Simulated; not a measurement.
Be I, 4 electrons, occupied as [He] 2s1 2p1 (not the ground configuration).

All-electron calculation, non-relativistic Kohn-Sham, r2SCAN, spin-unpolarised, spherical densities, point nucleus; meta-GGA in the generalised Kohn-Sham scheme. Program: a radial shooting solver on a logarithmic mesh with Libxc functionals.

Energy parts (hartree):
| part | energy |
|---|---|
| total | -14.50210 |
| kinetic | 14.43116 |
| electron-nucleus | -33.23298 |
| Hartree | 6.97838 |
| exchange-correlation | -2.67866 |

Orbitals (lengths in bohr, moments of r in powers of bohr):
orbital	occ.	eigenvalue (hartree)	<1/r>
1s	2	-4.05418	3.675
2s	1	-0.23507	0.5360
2p	1	-0.08769	0.4231

The highest occupied level is 2p at -2.386 eV. The density falls to 0.001 e/bohr^3 at r = 4.31 bohr. Summed over all electrons, <r^2> = 21.16 bohr^2, which gives a Langevin (diamagnetic) susceptibility term of -16.8 x 10^-6 cm^3/mol. The electron density at the nucleus is 35.04 e/bohr^3.

Run on one thread of a shared host, so times are rough (Arm Neoverse N1): 0.06 s of CPU time, 0.06 s wall, 10 iterations on 2597 mesh points.
